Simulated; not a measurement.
At I, configuration [Hg] 6p5.

All-electron calculation, Dirac Kohn-Sham, SOGGA, spin-unpolarised, spherical densities, finite nucleus; open shells fill j = l - 1/2 first; Fermi nuclear charge, rms radius 5.5391 fm. Program: a radial shooting solver on a logarithmic mesh with Libxc functionals.

Energy parts (eV):
| part | energy |
|---|---|
| total | -623492.71 |
| kinetic | 734995.70 |
| electron-nucleus | -1585705.07 |
| Hartree | 238343.45 |
| exchange-correlation | -11126.79 |

Orbitals (lengths in bohr, moments of r in powers of bohr):
orbital  occ.  eigenvalue (eV)   <1/r>
1s1/2       2        -95638.49   107.1
2s1/2       2        -17323.20   26.66
2p1/2       2        -16669.80   26.63
2p3/2       4        -14071.47   20.80
3s1/2       2        -4225.403   9.763
3p1/2       2        -3927.093   9.678
3p3/2       4        -3341.415   8.148
3d3/2       4        -2851.803   8.050
3d5/2       6        -2728.589   7.718
4s1/2       2        -994.2295   4.162
4p1/2       2        -862.9522   4.054
4p3/2       4        -716.6068   3.525
4d3/2       4        -502.8332   3.334
4d5/2       6        -475.5363   3.218
4f5/2       6        -196.8699   2.905
4f7/2       8        -190.3757   2.861
5s1/2       2        -185.1387   1.770
5p1/2       2        -138.1392   1.653
5p3/2       4        -108.2681   1.458
5d3/2       4         -41.3362   1.196
5d5/2       6         -37.4196   1.152
6s1/2       2         -18.9901  0.6632
6p1/2       2          -8.6627  0.5422
6p3/2       3          -5.7073  0.4618

The highest occupied level is 6p3/2 at -5.707 eV. The electron density at the nucleus is 3.498e+06 e/bohr^3. For comparison, the ionisation energy in NIST's Atomic Spectra Database is 9.318 eV (measured). In exact Kohn-Sham theory the highest level is minus the ionisation energy, but local and semilocal functionals leave it too shallow, through self-interaction and a potential that decays too fast; potentials with the right tail come closer.

Run on one thread of a shared host, so times are rough (Intel(R) Xeon(R) Platinum 8259CL CPU @ 2.50GHz): 0.4 s of CPU time, 0.4 s wall, 14 iterations on 2440 mesh points.

Beside tabulated values, note that spin-unpolarised runs miss the spin-polarisation part of the exchange energy of open shells.
